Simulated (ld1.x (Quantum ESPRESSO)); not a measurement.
## Building the ultrasoft potential for curium (Cm) (PBE, scalar-relativistic).

| Quantity | Value |
| --- | --- |
| Element | curium |
| Generator | ld1.x (Quantum ESPRESSO) 7.5 |
| Type | ultrasoft |
| Functional | PBE |
| Relativity | scalar-relativistic |
| Frozen core | [Xe] 4f14 5d10 |
| Valence charge | 18 |
| Reference configuration | 5f7 6s2 6p6 6d1 7s2 7p0 |
| Partial waves | 6s (bound): rcut 2.00, rcutus 2.70 bohr; 7s (bound): rcut 2.00, rcutus 2.70 bohr; 6p (bound): rcut 2.35, rcutus 2.75 bohr; 7p (bound, empty): rcut 2.35, rcutus 2.75 bohr; 6d (bound): rcut 2.70, rcutus 3.45 bohr; 6d channel at 1.5 Ry: rcut 2.70, rcutus 3.45 bohr; 5f (bound): rcut 0.95, rcutus 1.20 bohr; 5f channel at 2.25 Ry: rcut 0.95, rcutus 1.20 bohr |
| Local potential | all-electron potential smoothed inside 2.15 bohr (lloc = -1) |
| Core correction | a·sin(br)/r model core inside 0.60 bohr |
| Augmentation charge | PSQ, radius 0.80 bohr |

All-electron outer shells of the reference configuration (PBE, scalar-relativistic, ld1.x):

```tsv
shell	level (eV)	outermost node (bohr)	outermost maximum (bohr)
5p	-247.49	0.38	0.65
5d	-121.04	0.40	0.73
6s	-56.05	0.72	1.23
6p	-25.95	0.82	1.49
5f	-6.80	0.40	0.91
7s	-4.53	1.60	3.23
6d	-2.01	0.98	2.25
7p	-1.11	2.06	4.82
```

(1) Is the overlap operator S = 1 + Σ q|β⟩⟨β| positive definite (Bessel basis up to 400 Ry)?

Answers

(1) No: its lowest eigenvalue is -0.107, in the p channel, so the generalised eigenproblem breaks down once the basis is large enough.

Test run stopped at test 1 of 7 (negative rho).

The ghost test of this file was not conclusive. Its overlap operator is not positive definite in a basis up to 400 Ry (lowest eigenvalue p -0.11), so the file is unfit for use: the generalised eigenproblem breaks down once the basis is large enough, and its test numbers describe a broken file.

The calculation behind this took 1.4 s on one thread (processor not recorded).
